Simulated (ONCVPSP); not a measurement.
## PBE ONCV dataset for fermium (Fm), scalar-relativistic all-electron reference.

```json
{"Element": "fermium", "Generator": "ONCVPSP 4.0.1", "Type": "optimised norm-conserving Vanderbilt (ONCV)", "Functional": "PBE", "Relativity": "scalar-relativistic", "Frozen core": "[Xe] 4f14 5d10", "Valence charge": "22", "Reference configuration": "5f11 6s2 6p6 6d1 7s2", "Partial waves": "6s+7s: rc 1.65 bohr, ncon 4, nbas 8, qcut 7.8 1/bohr, 2 projectors; 6p: rc 1.65 bohr, ncon 5, nbas 9, qcut 5.7 1/bohr, 2 projectors, debl 2.8 Ha; 6d: rc 3.65 bohr, ncon 5, nbas 10, qcut 3.6 1/bohr, 2 projectors, debl 2.8 Ha; 5f: rc 1.55 bohr, ncon 4, nbas 8, qcut 11.7 1/bohr, 1 projector", "Local potential": "polynomial inside 1.10 bohr (lpopt 5, dvloc0 0 Ha)", "Core correction": "none"}
```

All-electron outer shells of the reference configuration (PBE, scalar-relativistic, ld1.x):

| shell | level (eV) | outermost node (bohr) | outermost maximum (bohr) |
| --- | --- | --- | --- |
| 5d | -142.21 | 0.37 | 0.68 |
| 6s | -64.33 | 0.66 | 1.13 |
| 6p | -28.20 | 0.76 | 1.38 |
| 5f | -9.73 | 0.37 | 0.81 |
| 7s | -4.88 | 1.48 | 3.03 |
| 6d | -1.60 | 0.90 | 2.16 |

Question: Does this generation succeed?

Answer: No. ONCVPSP 4.0.1 stopped with "ERROR pspot: first pseudo wave function has node, program will stop": the optimised pseudo-wave of the first projector has a node, so the radial equation cannot be inverted for a potential. It happened in the s channel.

Cost: the ONCVPSP run behind this lasted 0.4 s of wall time on one thread (processor not recorded).
